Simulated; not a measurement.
All-electron atom: the scandium ion Sc2+ in [Ar] 4f1 (not the ground configuration). All-electron calculation, scalar-relativistic Kohn-Sham, PBE, spin-polarised, spherical densities, point nucleus; open shells are filled with parallel spins first. Program: a radial shooting solver on a logarithmic mesh with Libxc functionals.

Normalised radial functions P(r) = r R(r), r in bohr:

r	3p up	3p down
0.01135	0.0123	0.0123
0.01734	0.0268	0.0268
0.0265	0.0564	0.0564
0.04081	0.1146	0.1146
0.06237	0.2133	0.2135
0.0953	0.3543	0.3545
0.1456	0.4908	0.4911
0.2225	0.4910	0.4912
0.3428	0.1728	0.1729
0.5238	-0.4401	-0.4403
0.8003	-0.9573	-0.9578
1.223	-0.9111	-0.9113
1.869	-0.4427	-0.4420
2.879	-0.0928	-0.0925
4.399	-0.0065	-0.0064
6.721	-0.0001	-0.0001
10.27	0.0000	0.0000
15.69	0.0000	0.0000

3p up: eigenvalue -59.288 eV, 1 radial node at r = 0.392 bohr, <r> = 1.13 bohr, 90 % of the charge inside 1.73 bohr. 3p down: eigenvalue -59.269 eV, 1 radial node at r = 0.392 bohr, <r> = 1.13 bohr, 90 % of the charge inside 1.72 bohr.

The run behind this took 0.21 s of wall time on one thread (processor not recorded).
